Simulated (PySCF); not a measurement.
**Orbital levels and atomic charges**

System: C6H18Cu6Se6 (coinage ring).

Cartesian coordinates (Å):
```
  1 Se    3.940   -0.009    0.163
  2 Se    2.030    3.487   -2.080
  3 Se   -1.958    3.356    0.154
  4 Se   -4.107    0.013   -2.100
  5 Se   -1.932   -3.326    0.149
  6 Se    2.049   -3.515   -2.079
  7 Cu    3.018    1.735   -0.997
  8 Cu    0.009    3.439   -1.015
  9 Cu   -3.057    1.733   -1.026
 10 Cu   -3.033   -1.693   -1.020
 11 Cu    0.035   -3.429   -1.012
 12 Cu    3.011   -1.757   -0.983
 13 C     2.861    0.022    1.819
 14 H     1.804    0.065    1.567
 15 H     3.153    0.900    2.391
 16 H     3.082   -0.881    2.384
 17 C     2.864    4.991   -1.123
 18 H     2.747    4.851   -0.051
 19 H     2.372    5.906   -1.444
 20 H     3.918    5.018   -1.391
 21 C    -1.402    2.316    1.739
 22 H    -0.877    1.420    1.418
 23 H    -2.296    2.052    2.301
 24 H    -0.752    2.943    2.344
 25 C    -5.824    0.003   -1.136
 26 H    -5.643   -0.045   -0.065
 27 H    -6.387   -0.867   -1.466
 28 H    -6.360    0.914   -1.392
 29 C    -1.371   -2.323    1.757
 30 H    -0.871   -1.404    1.457
 31 H    -0.695   -2.951    2.332
 32 H    -2.262   -2.100    2.340
 33 C     2.874   -5.015   -1.106
 34 H     2.807   -4.837   -0.036
 35 H     3.914   -5.084   -1.416
 36 H     2.342   -5.925   -1.375
```

Method: PBE/def2-SVP, gas phase, PySCF, fitting set def2-universal-JFIT, grid level 1.

Spin-orbit coupling is left out, which matters for the heavier atoms here.

Q: Give the orbital energies near the gap.

A: 
```
orbital     eV
 HOMO-4  -5.02
 HOMO-3  -5.00
 HOMO-2  -4.98
 HOMO-1  -4.94
   HOMO  -4.92
   LUMO  -1.30
 LUMO+1  -1.14
 LUMO+2  -0.93
 LUMO+3  -0.84
```

Q: Give the partial charges of the non-hydrogen atoms.

A: 
| atom | Mulliken | IAO | Hirshfeld |
| --- | --- | --- | --- |
| Se1 | -0.11 | -0.36 | -0.14 |
| Se2 | -0.11 | -0.35 | -0.13 |
| Se3 | -0.12 | -0.36 | -0.14 |
| Se4 | -0.11 | -0.35 | -0.13 |
| Se5 | -0.11 | -0.36 | -0.14 |
| Se6 | -0.11 | -0.35 | -0.13 |
| Cu7 | 0.05 | 0.41 | 0.14 |
| Cu8 | 0.05 | 0.41 | 0.14 |
| Cu9 | 0.05 | 0.41 | 0.14 |
| Cu10 | 0.05 | 0.41 | 0.14 |
| Cu11 | 0.05 | 0.41 | 0.14 |
| Cu12 | 0.05 | 0.41 | 0.14 |
| C13 | -0.15 | -0.52 | -0.12 |
| C17 | -0.15 | -0.52 | -0.12 |
| C21 | -0.16 | -0.52 | -0.12 |
| C25 | -0.15 | -0.52 | -0.12 |
| C29 | -0.16 | -0.52 | -0.12 |
| C33 | -0.15 | -0.52 | -0.12 |

Time and hardware: the TDDFT PBE/def2-SVP run behind this (36 atoms in its input) needed 75 s of wall time on 2 threads of Arm Neoverse V1, with a peak memory of 1.6 GiB. The host was shared with other jobs.
